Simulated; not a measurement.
Consider the substitution at a C–Si bond: `C#C[Si](C#C)(C#C)C#C` + `CN[SiH2]F` → `C#CN(C)[SiH2]F` + `C#C[SiH](C#C)C#C`.

Gas-phase electronic energies from the program, PBE0-D4/def2-TZVP geometries. CBS: MP2 limit from def2 TZ/QZ plus the TZ coupled-cluster correction, frozen cores. DFT in def2-TZVPP. B3LYP here is the variant with VWN-RPA as its local correlation; programs differ in this. One conformer a species, not always the lowest.

`C#C[Si](C#C)(C#C)C#C`:

```xyz
13

C    -0.655   -2.825   -0.854
C    -0.394   -1.699   -0.514
Si    0.000   -0.002    0.000
C     0.961    0.819   -1.305
C     1.596    1.368   -2.170
C     0.974   -0.044    1.533
C     1.619   -0.072    2.550
C    -1.540    0.917    0.286
C    -2.560    1.530    0.474
H    -0.887   -3.821   -1.155
H     2.158    1.852   -2.935
H     2.190   -0.096    3.450
H    -3.463    2.072    0.641
```

`CN[SiH2]F`:

Cartesian coordinates in Å:
```
C 0.175 -0.229 1.378
N 0.516 0.341 0.091
Si -0.388 0.171 -1.330
F -0.252 -1.260 -2.047
H 0.708 -1.163 1.587
H 0.384 0.474 2.189
H -0.895 -0.449 1.407
H 1.473 0.649 0.022
H 0.104 1.169 -2.306
H -1.824 0.298 -0.991
```

`C#CN(C)[SiH2]F`:

Cartesian coordinates in Å:
```
C -1.253 2.069 0.763
C -0.625 1.120 0.375
N 0.085 0.070 -0.062
C 1.514 0.078 0.244
Si -0.718 -1.298 -0.736
F -1.135 -2.367 0.377
H -1.816 2.904 1.104
H 1.977 0.987 -0.148
H 1.687 0.029 1.322
H 1.986 -0.785 -0.228
H -1.954 -0.833 -1.390
H 0.253 -1.975 -1.621
```

`C#C[SiH](C#C)C#C`:

Cartesian coordinates in Å:
```
C 0.226 1.512 -2.437
C -0.044 0.748 -1.545
Si -0.469 -0.416 -0.213
C 1.009 -1.363 0.261
C 1.980 -2.006 0.571
C -1.089 0.506 1.227
C -1.515 1.107 2.180
H 0.467 2.189 -3.225
H -1.516 -1.346 -0.690
H 2.841 -2.571 0.847
H -1.889 1.641 3.024
```

Problem. Is it downhill or uphill in electronic energy at CCSD(T)/CBS, and by how much? (An estimate is asked.)

Solution. Computed: Uphill: ΔE = +0.91 eV.

Problem. What do these levels give: B3LYP-D4, ωB97X-V, ωB97M-V, PBE, r2SCAN, B3LYP, MP2/def2-TZVPP, SCS-MP2/def2-TZVPP, CCSD(T)/def2-TZVPP, HF/def2-QZVPP, SCS-MP2/def2-QZVPP, MP2/CBS(def2)? (Estimate.)

Solution. The program gave: B3LYP-D4 0.78, ωB97X-V 0.78, ωB97M-V 0.83, PBE 0.72, r2SCAN 0.79, B3LYP 0.77, MP2/def2-TZVPP 0.93, SCS-MP2/def2-TZVPP 0.92, CCSD(T)/def2-TZVPP 0.89, HF/def2-QZVPP 0.83, SCS-MP2/def2-QZVPP 0.93, MP2/CBS(def2) 0.94 eV.

Largest T1 diagnostic among the species: 0.014.

In def2-TZVPP, CCSD(T) changes the Hartree–Fock value by +0.06 eV (the triples alone add +0.01 eV) and MP2 changes it by +0.10 eV.

Wall times of runs on species here (10 to 13 atoms): PBE0-D4/def2-TZVPP single point (4 runs), 3 to 3.5 s each on 2 to 4 threads, plus one NVIDIA H100 GPU for one of the runs; B97M-V/def2-TZVPP single point (3 runs), 5.5 to 9 s each on 2 to 4 threads, plus one NVIDIA H100 GPU for one of the runs; MP2/def2-QZVPP single point (4 runs), 4.5 to 33 s each on 2 to 4 threads, plus one NVIDIA H100 GPU for one of the runs; PBE0-D4/def2-TZVP vibrational analysis (3 runs), 3.2 to 3.9 min each on 2 to 4 threads, plus one NVIDIA H100 GPU for one of the runs. They ran on various AMD EPYC and Arm Neoverse processors (where recorded). Some hosts and some GPUs were shared with other jobs. The program was a development build.
